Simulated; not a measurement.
Reaction (ligand exchange at a W–O bond): `C[O][W](=[O])(=[O])[F]` + NH₃ → `[NH2][W](=[O])(=[O])[F]` + CH₃OH

Gas-phase electronic energies from the program, PBE0-D4/def2-TZVP geometries. CBS: MP2 limit from def2 TZ/QZ plus the TZ coupled-cluster correction, frozen cores. This one scheme is used for every species. Elements past krypton have def2 core potentials. For W outer-core shells are correlated without core-valence functions, which leaves a few kJ/mol of doubt a bond. One conformer a species, not always the lowest.

`C[O][W](=[O])(=[O])[F]`:

Cartesian coordinates in Å:
```
C 0.883 1.162 0.645
O 0.076 0.007 0.609
W -0.830 -1.116 -0.542
O 0.131 -2.486 -0.860
O -1.064 -0.308 -2.020
F -2.468 -1.635 0.176
H 0.680 1.692 1.578
H 1.935 0.871 0.616
H 0.657 1.813 -0.202
```

NH₃:

```xyz
4

N    -0.075   -0.190    0.195
H     0.930   -0.143    0.082
H    -0.466   -0.408   -0.714
H    -0.390    0.742    0.437
```

`[NH2][W](=[O])(=[O])[F]`:

```xyz
7

N    -0.412    0.821    0.754
W     0.227   -0.509   -0.488
O     1.675    0.071   -1.171
O     0.518   -1.939    0.389
F    -1.024   -0.832   -1.832
H    -0.147    1.794    0.708
H    -0.838    0.594    1.640
```

CH₃OH:

Cartesian coordinates in Å:
```
C -0.089 -0.299 -0.173
O 0.587 0.917 0.053
H 0.270 -0.692 -1.124
H -1.175 -0.166 -0.246
H 0.122 -1.044 0.605
H 0.285 1.284 0.886
```

```csv
species,CCSD/CBS(def2) energy (Eh)
`C[O][W](=[O])(=[O])[F]`,-432.22696
NH₃,-56.50119
`[NH2][W](=[O])(=[O])[F]`,-373.11369
CH₃OH,-115.60252
```

**Question.** Work out ΔE.

**Answer.** ΔE = (-373.11369) + (-115.60252) − (-432.22696) − (-56.50119) = 0.01194 Eh = +31.3 kJ/mol. CCSD(T)/CBS gives +33.1 kJ/mol.

Largest T1 diagnostic among the species: 0.022, so the coupled-cluster value is less sure than usual.

From r2SCAN to r2SCAN0 (25 % exact exchange), in def2-TZVPP and without D4, ΔE moves by −3.7 kJ/mol. At CCSD(T), def2-SVP lies +6.1 kJ/mol from the extrapolated value and def2-TZVPP +2.0 kJ/mol. Leaving LDA and LC-ωPBE aside and taking each functional with its dispersion term where it has one, the values, not all of them listed here, spread over 8.9 kJ/mol, from HSE06-D4 to B97M-V.

Wall times of runs on species here (4 to 9 atoms): PBE0-D4/def2-TZVPP single point (4 runs), 0.46 to 3.3 s each; LC-wPBE/def2-TZVPP single point (3 runs), 0.75 to 2.8 s each; CCSD(T)/def2-SVP single point (4 runs), 0.51 to 19 s each; PBE0-D4/def2-TZVP relaxation (4 runs), 2.4 s to 1.9 min each; PBE0-D4/def2-TZVP vibrational analysis (4 runs), 7.5 s to 2.2 min each; CCSD(T)/def2-TZVPP single point (4 runs), 1.6 s to 7.4 min each. They ran on 2 to 4 threads of various AMD EPYC, Arm Neoverse and Intel Xeon processors (where recorded). Some hosts were shared, so the times are rough. The program was a development build.
